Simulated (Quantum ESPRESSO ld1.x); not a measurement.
All-electron atom: the americium ion Am55+ in [Kr] 4d4. Calculated with ld1.x of Quantum ESPRESSO 7.5: scalar-relativistic Kohn-Sham, LDA (Slater exchange, VWN5 correlation), spin-polarised, spherical densities, point nucleus; open shells are filled with parallel spins first.

Unscreened Slater integrals over Kohn-Sham orbitals (eV). They are taken over the spin-up orbitals.

integral    value
F0(4d,4d)  83.061
F2(4d,4d)  42.146
F4(4d,4d)  28.758
F0(4d,4p)  82.591
F2(4d,4p)  42.051
G1(4d,4p)  52.019
G3(4d,4p)  33.431
F0(4d,4s)  84.718
G2(4d,4s)  42.070
F0(4d,3d)  106.02
F2(4d,3d)  32.255
F4(4d,3d)  16.388
G0(4d,3d)  10.132
G2(4d,3d)  13.139
G4(4d,3d)  10.422
F0(4p,4p)  82.403
F2(4p,4p)  42.657
F0(4p,4s)  84.440
G1(4p,4s)  56.284
F0(4p,3d)  104.23
F2(4p,3d)  30.497
G1(4p,3d)  9.8235
G3(4p,3d)  10.008
F0(4s,4s)  86.750
F0(4s,3d)  108.21
G2(4s,3d)  10.745
F0(3d,3d)  188.64
F2(3d,3d)  96.691
F4(3d,3d)  62.347

Derived for the open shells (J is the average intra-shell exchange parameter used in DFT+U). 4d: Racah B = F2/49 - 5 F4/441 = 0.5341 eV, C = 35 F4/441 = 2.282 eV, C/B = 4.27, F4/F2 = 0.682, J = (F2 + F4)/14 = 5.065 eV.

Time and hardware: the run behind this took 0.85 s of wall time on one thread (processor not recorded).
